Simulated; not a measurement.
Reactions of `C=[CH][GeH2][SiH3]`.

Computed with an electronic-structure code on PBE0-D4/def2-TZVP structures; ΔE is electronic, products minus reactants. CCSD(T)/CBS is the MP2 limit (def2-TZVPP, def2-QZVPP) plus CCSD(T) − MP2 in def2-TZVPP, frozen cores. This one scheme is used for every species. Functionals use def2-TZVPP. B3LYP here is the variant with VWN-RPA as its local correlation; programs differ in this. Elements past krypton have def2 core potentials. For Br, Ge, Te outer-core shells are correlated without core-valence functions, which leaves a few kJ/mol of doubt a bond. Scalar relativity is left out up to krypton. One conformer a species, not always the lowest.

```json
{"reaction": "`C=[CH][GeH2][SiH3]` + `C=C` → `C=[CH][GeH2][CH]=C` + SiH₄", "CCSD(T)/CBS(def2) (kJ/mol)": "30"}
{"reaction": "`C=[CH][GeH2][SiH3]` + H₂O → `C=[CH][GeH2][OH]` + SiH₄", "CCSD(T)/CBS(def2) (kJ/mol)": "?"}
{"reaction": "`C=[CH][GeH2][SiH3]` + `C=CBCl` → `C=[CH][GeH2][CH]=C` + `[SiH3]BCl`", "CCSD(T)/CBS(def2) (kJ/mol)": "?"}
{"reaction": "`C=[CH][GeH2][SiH3]` + `OB(O)[TeH]` → `OB(O)[Te][SiH3]` + `C=[CH][GeH3]`", "CCSD(T)/CBS(def2) (kJ/mol)": "-50"}
{"reaction": "`C=[CH][GeH2][SiH3]` + `NCOCO` → `NCOC[SiH3]` + `C=[CH][GeH2][OH]`", "CCSD(T)/CBS(def2) (kJ/mol)": "?"}
{"reaction": "`C=[CH][GeH2][SiH3]` + HCl → `[SiH3][GeH2][Cl]` + `C=C`", "CCSD(T)/CBS(def2) (kJ/mol)": "-81"}
{"reaction": "`C=[CH][GeH2][SiH3]` + `O[SiH](Br)O[SiH3]` → `[SiH3]O[SiH](Br)O[SiH3]` + `C=[CH][GeH3]`", "CCSD(T)/CBS(def2) (kJ/mol)": "-87"}
{"reaction": "`C=[CH][GeH2][SiH3]` → `C=C[SiH2][GeH3]`", "CCSD(T)/CBS(def2) (kJ/mol)": "-12"}
{"reaction": "`C=[CH][GeH2][SiH3]` + H₂S → `[SiH3][GeH2][SH]` + `C=C`", "CCSD(T)/CBS(def2) (kJ/mol)": "-55"}
{"reaction": "`C=[CH][GeH2][SiH3]` + H₂ → `C=[CH][GeH3]` + SiH₄", "CCSD(T)/CBS(def2) (kJ/mol)": "-2"}
```

Problem. Fill in the missing values. (Best estimate.)

Solution. The program gave: `C=[CH][GeH2][SiH3]` + H₂O → `C=[CH][GeH2][OH]` + SiH₄: -6.4 kJ/mol; `C=[CH][GeH2][SiH3]` + `C=CBCl` → `C=[CH][GeH2][CH]=C` + `[SiH3]BCl`: +80.9 kJ/mol; `C=[CH][GeH2][SiH3]` + `NCOCO` → `NCOC[SiH3]` + `C=[CH][GeH2][OH]`: -53.4 kJ/mol.

Largest T1 diagnostic: 0.014, for `[SiH3]BCl`.

Wall-clock times of runs on species here (2 to 14 atoms): PBE0-D4/def2-TZVPP single point (21 runs), 0.05 to 6.5 s each on 2 to 4 threads, plus one NVIDIA H100 GPU for one of the runs; CCSD(T)/def2-TZVPP single point (21 runs), 0.1 s to 5.1 min each on 2 to 4 threads, plus one NVIDIA H100 GPU for 2 of the runs. They ran on various AMD EPYC, Arm Neoverse and Intel Xeon processors (where recorded). Some hosts and some GPUs were shared, so the times are rough. The program was a development build.
